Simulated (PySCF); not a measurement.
Mayer bond orders and bond lengths

Compound: [RuCp(CO)2(CS)]+, C₈H₅O₂RuS (charge +1 and singlet state).
Cartesian coordinates in Å at the PBE0-D3(BJ)/def2-SVP level; atoms count from 1:
```xyz
17
C8H5O2RuS angstrom
Ru     0.013    0.123   -0.605
C      0.747   -1.139    1.089
C     -0.680   -1.169    1.097
C     -1.157    0.154    1.304
C     -0.012    1.011    1.473
C      1.151    0.216    1.346
H      1.408   -1.998    0.980
H     -1.300   -2.054    0.949
H     -2.201    0.456    1.380
H     -0.038    2.081    1.681
H      2.179    0.571    1.428
C      1.584    0.320   -1.670
O      2.535    0.434   -2.274
C     -0.827    1.608   -1.459
O     -1.339    2.498   -1.938
C     -0.733   -1.060   -1.871
S     -1.358   -2.053   -2.849
```

Bond orders from the PBE0/pcSseg-1 (def2-TZVP on Ru) density (PySCF). Isolated species at its PBE0-D3(BJ)/def2-SVP geometry, gas phase. Atoms past krypton carry effective core potentials; spin–orbit coupling is left out.

(1) Set the Mayer orders of the bonds between heavy atoms beside their lengths.

Results:

(1) 
```json
{"bond": "Ru1–C2", "length (Å)": "2.236", "Mayer order": "0.471"}
{"bond": "Ru1–C3", "length (Å)": "2.247", "Mayer order": "0.383"}
{"bond": "Ru1–C4", "length (Å)": "2.239", "Mayer order": "0.470"}
{"bond": "Ru1–C5", "length (Å)": "2.260", "Mayer order": "0.428"}
{"bond": "Ru1–C6", "length (Å)": "2.260", "Mayer order": "0.426"}
{"bond": "Ru1–C12", "length (Å)": "1.908", "Mayer order": "1.036"}
{"bond": "Ru1–C14", "length (Å)": "1.908", "Mayer order": "1.047"}
{"bond": "Ru1–C16", "length (Å)": "1.887", "Mayer order": "0.968"}
{"bond": "C2–C3", "length (Å)": "1.427", "Mayer order": "1.133"}
{"bond": "C2–C6", "length (Å)": "1.437", "Mayer order": "1.098"}
{"bond": "C3–C4", "length (Å)": "1.422", "Mayer order": "1.148"}
{"bond": "C4–C5", "length (Å)": "1.439", "Mayer order": "1.093"}
{"bond": "C5–C6", "length (Å)": "1.415", "Mayer order": "1.183"}
{"bond": "C12–O13", "length (Å)": "1.133", "Mayer order": "2.323"}
{"bond": "C14–O15", "length (Å)": "1.133", "Mayer order": "2.323"}
{"bond": "C16–S17", "length (Å)": "1.527", "Mayer order": "2.347"}
```

By pair of heavy elements: C–Ru: lowest Ru1–C3 (0.383, 2.247 Å), highest Ru1–C14 (1.047, 1.908 Å); in 4 of the 28 pairs the longer bond (by over 0.003 Å) has the higher order (by 0.02 or more). C–C: lowest C4–C5 (1.093, 1.439 Å), highest C5–C6 (1.183, 1.415 Å). C–O: all 2 within 0.02 of one another (2.323 to 2.323).

Question: And the bonds to hydrogen?

Answer: C–H: 0.98 (5 bonds).

Question: Sum the orders of all bonds at each heavy atom with more than one neighbour.

Answer: Ru1 5.229, C2 3.680, C3 3.646, C4 3.689, C5 3.683, C6 3.687, C12 3.359, C14 3.370, C16 3.315. Orders between atoms that aren't bonded are not in these sums.

For a closed shell the Mayer order of atoms A and B is Σ (PS)μν (PS)νμ over the basis functions μ on A and ν on B, with P the density and S the overlap matrix.

Timing: the PBE0/pcSseg-1 Ru:def2-TZVP NMR shielding run behind this (17 atoms in its input) took 4.5 min of wall time on one thread of Intel Xeon at 2.5 GHz, with a peak memory of 1.5 GiB. The host was shared with other jobs, which can slow a run.
